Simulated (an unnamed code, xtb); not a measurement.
PBE-D3(BJ) against CCSD(T) for Li(Me), multiplicity 1. Each level is taken at its own relaxed geometries (xtb for GFN1-xTB; the unnamed code for the rest; where no basis is named, def2-TZVP; correlated levels with the program's default frozen cores; DFT functionals carry a dispersion term only where D3 is named).

The structure compared is the lowest at CCSD(T) among those that both levels reach and that pass the checks made (modes over 15 cm⁻¹, clear bonding, no singlet with degenerate open orbitals and, where defined, T1 under 0.022 for singlets or 0.03 for open shells and <S²> within 0.1 of the pure value). Its geometry at PBE-D3(BJ):

```xyz
5

Li    -1.2825    -0.7660    -1.0681
C      0.0957     0.0572     0.0798
H      0.6770    -0.6875     0.6539
H     -0.3275     0.7527     0.8276
H      0.8373     0.6436    -0.4933
```
Charge 0, spin multiplicity 1.

| quantity | GFN1-xTB | BLYP/6-31G* | HF/STO-3G | HF | PBE-D3(BJ) | B3LYP (VWN5)-D3(BJ) | MP2 | CCSD(T) |
|---|---|---|---|---|---|---|---|---|
| mean C–H bond (Å) | 1.102 | 1.108 | 1.083 | 1.092 | 1.105 | 1.098 | 1.097 | ? |
| mean C–Li bond (Å) | 1.870 | 1.992 | 2.008 | 1.987 | 1.974 | 1.970 | 1.978 | ? |
| highest mode (cm⁻¹) | 2911 | 2973 | 3699 | 3121 | 2985 | 3023 | 3101 | ? |
| harmonic zero-point energy (kcal/mol) | 19.80 | 20.63 | 26.10 | 21.73 | 20.34 | 20.79 | 21.20 | ? |

### Question
Estimate the withheld CCSD(T) values from the levels shown.

### Answer

- mean C–H bond (Å), CCSD(T): 1.101
- mean C–Li bond (Å), CCSD(T): 1.976
- highest mode (cm⁻¹), CCSD(T): 3031
- harmonic zero-point energy (kcal/mol), CCSD(T): 20.90

PBE-D3(BJ) − CCSD(T): mean C–H bond (Å) +0.004; mean C–Li bond (Å) -0.002; highest mode (cm⁻¹) -45; harmonic zero-point energy (kcal/mol) -0.56.

The ab initio and DFT runs are restricted. Only some starts were tried; other isomers or loose complexes may lie lower. Modes are matched by rank, not by symmetry. 

CCSD(T) is a level with limits of its own, so these are differences from it and not errors. Differences are taken before rounding.
MP2, CCSD(T): Frozen core orbitals: 1, fewer than the noble-gas cores hold.
Bonds are judged by distance (1.2 times the sum of covalent radii, 1.32 for bridging hydrogen, 1.5 where pieces are held stiffly; atoms across a flat four-ring of two O, N, S or halogen bridges, and doubly bridged s-block atoms, are not joined).
